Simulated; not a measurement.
Consider the redistribution: `FB1CO1` + `C[Se][Ga]([F])[F]` → `C[Se]B1CO1` + `[F][Ga]([F])[F]`.

Gas-phase electronic energies from the program, PBE0-D4/def2-TZVP geometries. CCSD(T)/CBS adds triple-zeta CCSD(T) − MP2 to the extrapolated MP2 energy (def2 sets, frozen cores). DFT in def2-TZVPP. For Ga, Se outer-core shells are correlated without core-valence functions, which leaves a few kJ/mol of doubt a bond. Scalar relativity is left out up to krypton. One conformer a species, not always the lowest.

| level | ΔE (kcal/mol) |
| --- | --- |
| PBE0-D4 | 23.3 |
| ωB97X-V | 21.9 |
| CCSD(T)/def2-TZVPP | 20.7 |
| MP2/CBS(def2) | 21.6 |

(1) What does CCSD(T)/CBS give? (Estimate.)

Largest T1 diagnostic among the species: 0.015.

Answers

(1) The program gave: +22.9 kcal/mol. The listed levels differ from it by 0.4, -1.0, -2.2, -1.3 kcal/mol.

In def2-TZVPP, CCSD(T) changes the Hartree–Fock value by −4.0 kcal/mol (the triples alone add −0.6 kcal/mol) and MP2 changes it by −5.3 kcal/mol.

CCSD(T)/CBS has its own doubt, a few kJ/mol and more with outer-core shells, so smaller differences from it don't rank the levels.

Wall-clock times of runs on species here (4 to 10 atoms): PBE0-D4/def2-TZVPP single point (4 runs), 0.7 to 4.6 s each; CCSD(T)/def2-TZVPP single point (4 runs), 7.5 s to 5 min each. They ran on 2 to 4 threads of various Arm Neoverse and Intel Xeon processors. The hosts were shared, so the times are rough. The program was a development build.
